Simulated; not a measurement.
Reactions of GeH₅NOSi, SMILES `[NH2][Ge][O][SiH3]`.

Calculated with an electronic-structure code (gas phase, PBE0-D4/def2-TZVP geometries, no zero-point term in ΔE). CCSD(T)/CBS is the MP2 limit (def2-TZVPP, def2-QZVPP) plus CCSD(T) − MP2 in def2-TZVPP, frozen cores. This one scheme is used for every species. Functionals use def2-TZVPP. Elements past krypton have def2 core potentials. For Ge, Mg, Te outer-core shells are correlated without core-valence functions, which leaves a few kJ/mol of doubt a bond. Scalar relativity is left out up to krypton. One conformer a species, not always the lowest.

| reaction | CCSD/CBS(def2) (kJ/mol) | PBE0-D4 (kJ/mol) | MP2/CBS(def2) (kJ/mol) |
| --- | --- | --- | --- |
| `[NH2][Ge][O][SiH3]` + NH₃ → `N[SiH3]` + `[NH2][Ge][OH]` | 65 | 60 | 66 |
| `[NH2][Ge][O][SiH3]` + `C[CH](C)[Mg][OH]` → `C[CH](C)[Ge][NH2]` + `[OH][Mg][O][SiH3]` | -77 | -66 | -79 |
| `[NH2][Ge][O][SiH3]` + `[OH][Mg][O][SiH3]` → `[SiH3][O][Mg][O][SiH3]` + `[NH2][Ge][OH]` | -19 | -14 | -16 |
| `[NH2][Ge][O][SiH3]` + `[AlH2][NH][SiH3]` → `[AlH2][N]([SiH3])[SiH3]` + `[NH2][Ge][OH]` | 55 | 48 | 52 |
| `[NH2][Ge][O][SiH3]` + H₂Te → `[SiH3][TeH]` + `[NH2][Ge][OH]` | 48 | 36 | 42 |
| `[NH2][Ge][O][SiH3]` + `O[Si](Cl)(Cl)Cl` → `[SiH3]O[Si](Cl)(Cl)Cl` + `[NH2][Ge][OH]` | -1 | 1 | 1 |
| `[NH2][Ge][O][SiH3]` + CH₃OH → `C[O][Ge][NH2]` + silanol | 15 | 14 | 13 |
| `[NH2][Ge][O][SiH3]` + `FB1CS1` → `FB1SC1[SiH3]` + `[NH2][Ge][OH]` | 101 | 92 | 98 |

Give the CCSD(T)/CBS values in the same order. (An estimate is asked.)

The program gave: 66, -76, -18, 52, 46, 0, 14, 98 kJ/mol.

Largest T1 diagnostic: 0.014, for `C[O][Ge][NH2]`.

Wall-clock times of runs on species here (3 to 14 atoms): PBE0-D4/def2-TZVPP single point (19 runs), 0.25 to 6 s each on 2 to 8 threads, plus one NVIDIA H100 GPU for one of the runs; PBE0-D4/def2-TZVP vibrational analysis (17 runs), 1.5 s to 3.2 min each on 2 to 8 threads. They ran on various AMD EPYC, Arm Neoverse and Intel Xeon processors (where recorded). Some hosts and some GPUs were shared, and the program was a development build.
